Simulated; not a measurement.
`C#C[SiH2][PH][AlH2]` + NH₃ → `N[PH][AlH2]` + `C#C[SiH3]` at 400 K and 1 bar (cleavage of the P–Si bond).

Gas-phase electronic energies from the program, PBE0-D4/def2-TZVP geometries. CBS: MP2 limit from def2 TZ/QZ plus the TZ coupled-cluster correction, frozen cores. This one scheme is used for every species. Each species was taken in one conformer, which may not be the lowest.

| species | CCSD(T)/CBS energy (Eh) | H − E (kJ/mol) | S (J/(mol·K)) |
| --- | --- | --- | --- |
| `C#C[SiH2][PH][AlH2]` | -951.70415 | 198.2 | 408.0 |
| NH₃ | -56.50880 | 104.2 | 203.1 |
| `N[PH][AlH2]` | -640.64711 | 157.4 | 343.1 |
| `C#C[SiH3]` | -367.52081 | 136.8 | 291.4 |

H − E and S are ideal-gas, rigid-rotor, harmonic terms from PBE0-D4/def2-TZVP, for one conformer and one mirror image of each species. 1 Eh = 2625.50 kJ/mol, R = 8.31446 J/(mol·K).

**Question.** By hand: ΔE, ΔH, ΔS and ΔG.

**Answer.** ΔE = (-640.64711) + (-367.52081) − (-951.70415) − (-56.50880) = 0.04503 Eh = 118.2 kJ/mol. Δ(H − E) = 157.4 + 136.8 − 198.2 − 104.2 = -8.2, so ΔH = 110.0 kJ/mol. ΔS = 343.1 + 291.4 − 408.0 − 203.1 = 23.4 J/(mol·K). ΔG = 110.0 − 400 × (23.4)/1000 = 100.6 kJ/mol.

**Question.** By hand: the equilibrium constant, and the temperature at which ΔG would vanish if ΔH and ΔS stayed fixed.

**Answer.** log₁₀ K = −ΔG/(RT ln 10) = -13.1. ΔG = 0 at ΔH/ΔS = 4701 K, far beyond where these terms or the molecules hold.

ΔH outweighs TΔS. A doubt of 5 kJ/mol in ΔE shifts log₁₀ K by 0.7 here. Other conformers and mirror images would add mixing entropy, several J/(mol·K) or more a flexible species. Modes under 60 cm⁻¹, often nearly free rotors, make the harmonic entropy too high. These are equilibria of isolated gas molecules and say nothing of rates. Largest T1 diagnostic: 0.014 (customary marks: 0.02 for closed shells, 0.045 for open ones).

Wall times of runs on species here (4 to 11 atoms): PBE0-D4/def2-TZVP relaxation (4 runs), 2.4 to 51 s each; PBE0-D4/def2-TZVP vibrational analysis (4 runs), 7.5 s to 3 min each. They ran on 2 to 4 threads of various AMD EPYC and Arm Neoverse processors (where recorded). Some hosts were shared, so the times are rough. The program was a development build.
